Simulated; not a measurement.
Reactions of CH₆SeSi, SMILES `C[Se][SiH3]`.

Computed with an electronic-structure code on PBE0-D4/def2-TZVP structures; ΔE is electronic, products minus reactants. CBS: MP2 limit from def2 TZ/QZ plus the TZ coupled-cluster correction, frozen cores. This one scheme is used for every species. Functionals use def2-TZVPP. Open shells (•) are unrestricted, without spin–orbit coupling. For Br, Ge, Mg, Se outer-core shells are correlated without core-valence functions, which leaves a few kJ/mol of doubt a bond. Scalar relativity is left out up to krypton. Each species was taken in one conformer, which may not be the lowest.

```json
{"reaction": "`C[Se][SiH3]` + `BC(=C)CC` → `BC(=C)C[SiH3]` + `C[Se]C`", "HF/CBS(def2) (eV)": "0.72", "PBE0-D4 (eV)": "0.66", "B2PLYP (eV)": "0.64"}
{"reaction": "`C[Se][SiH3]` + `[OH][Mg][N]([SiH3])[SiH3]` → `[SiH3][O][Mg][N]([SiH3])[SiH3]` + `C[SeH]`", "HF/CBS(def2) (eV)": "-0.89", "PBE0-D4 (eV)": "-0.53", "B2PLYP (eV)": "-0.68"}
{"reaction": "`C[Se][SiH3]` + `CCN` → `CCN[SiH3]` + `C[SeH]`", "HF/CBS(def2) (eV)": "0.05", "PBE0-D4 (eV)": "0.21", "B2PLYP (eV)": "0.12"}
{"reaction": "`C[Se][SiH3]` + `[CH3]`• → `C[Se][SiH2]`• + CH₄", "HF/CBS(def2) (eV)": "-0.46", "PBE0-D4 (eV)": "-0.93", "B2PLYP (eV)": "-0.85"}
{"reaction": "`C[Se][SiH3]` + `CNC` → `CN(C)C` + `[SiH3][SeH]`", "HF/CBS(def2) (eV)": "0.09", "PBE0-D4 (eV)": "0.11", "B2PLYP (eV)": "0.11"}
{"reaction": "`C[Se][SiH3]` + `CCBSC` → `CCBS[SiH3]` + `C[Se]C`", "HF/CBS(def2) (eV)": "-0.04", "PBE0-D4 (eV)": "0.04", "B2PLYP (eV)": "-0.01"}
{"reaction": "`C[Se][SiH3]` + `[CH3][AlH][BH]S` → `C[Se][AlH][BH]S` + `C[SiH3]`", "HF/CBS(def2) (eV)": "-0.71", "PBE0-D4 (eV)": "-0.73", "B2PLYP (eV)": "-0.72"}
{"reaction": "`C[Se][SiH3]` + `O[SiH3]` → `O[SiH2][Se][SiH3]` + CH₄", "HF/CBS(def2) (eV)": "-1.26", "PBE0-D4 (eV)": "-1.41", "B2PLYP (eV)": "-1.32"}
{"reaction": "`C[Se][SiH3]` + `OBCO` → `[SiH3][SeH]` + `CB(O)CO`", "HF/CBS(def2) (eV)": "-0.47", "PBE0-D4 (eV)": "-0.49", "B2PLYP (eV)": "-0.46"}
{"reaction": "`C[Se][SiH3]` + `F[CH2][GeH2][Br]` → `FC[Se][SiH3]` + `[CH3][GeH2][Br]`", "HF/CBS(def2) (eV)": "-0.23", "PBE0-D4 (eV)": "-0.27", "B2PLYP (eV)": "-0.27"}
```

**Question.** Give the CCSD(T)/CBS values in the same order. (Best estimate.)

**Answer.** The calculation gave: 0.66, -0.66, 0.17, -0.81, 0.10, 0.01, -0.74, -1.38, -0.46, -0.27 eV.

Largest T1 diagnostic: 0.014, for `C[Se][SiH2]`•.

Wall-clock times of runs on species here (4 to 15 atoms): PBE0-D4/def2-TZVPP single point (27 runs), 0.25 to 10 s each on 2 to 4 threads, plus one NVIDIA H100 GPU for one of the runs; PBE0-D4/def2-TZVP relaxation (26 runs), 0.85 s to 2.6 min each on 2 to 4 threads, plus one NVIDIA H100 GPU for one of the runs; CCSD(T)/def2-TZVPP single point (27 runs), 0.55 s to 15 min each on 2 to 4 threads, plus one NVIDIA H100 GPU for one of the runs; PBE0-D4/def2-TZVP vibrational analysis (21 runs), 1.7 s to 5 min each on 2 to 4 threads, plus one NVIDIA H100 GPU for one of the runs. They ran on various AMD EPYC, Arm Neoverse and Intel Xeon processors (where recorded). Some hosts and some GPUs were shared with other jobs. The program was a development build.
